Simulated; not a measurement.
Reactions of CH8BNSi, SMILES `CBN[SiH3]`.

Calculated with an electronic-structure code (gas phase, PBE0-D4/def2-TZVP geometries, no zero-point term in ΔE). CBS: MP2 limit from def2 TZ/QZ plus the TZ coupled-cluster correction, frozen cores. This one scheme is used for every species. For Br, Ga outer-core shells are correlated without core-valence functions, which leaves a few kJ/mol of doubt a bond. Scalar relativity is left out up to krypton. Each species was taken in one conformer, which may not be the lowest.

Problem. Order these by ΔE at CCSD(T)/CBS, lowest first. (Estimate.)
A. `CBN[SiH3]` + `CC[SiH2]Br` → `CCBN[SiH3]` + `C[SiH2]Br`
B. `CBN[SiH3]` + `C=N` → `C=NBC` + `N[SiH3]`
C. `CBN[SiH3]` + `C[SiH2][AlH][CH2]O` → `C[BH][AlH][SiH2]C` + `OCN[SiH3]`
D. `CBN[SiH3]` + `[OH][Ga]([OH])[Br]` → `[OH][Ga]([Br])[O][SiH3]` + `CBN`
E. `CBN[SiH3]` + PH₃ → `CBP` + `N[SiH3]`
F. `CBN[SiH3]` + `CSB[SiH3]` → `[SiH3]BS[SiH3]` + `CBNC`
G. `CBN[SiH3]` + `BCC[SiH3]` → `BCCBC` + `[SiH3]N[SiH3]`

Solution. D (-61.0 kJ/mol), A (-1.7 kJ/mol), F (+17.9 kJ/mol), B (+26.5 kJ/mol), G (+72.3 kJ/mol), E (+107.6 kJ/mol), C (+192.1 kJ/mol).

Largest T1 diagnostic: 0.015, for `[SiH3]BS[SiH3]`.

Wall-clock times of runs on species here: PBE0-D4/def2-TZVP vibrational analysis (17 runs), 8.5 s to 3.6 min each. They ran on 2 to 4 threads of various AMD EPYC, Arm Neoverse and Intel Xeon processors (where recorded), plus one NVIDIA H100 GPU for one of the runs. Some shared hosts and GPUs; development build.
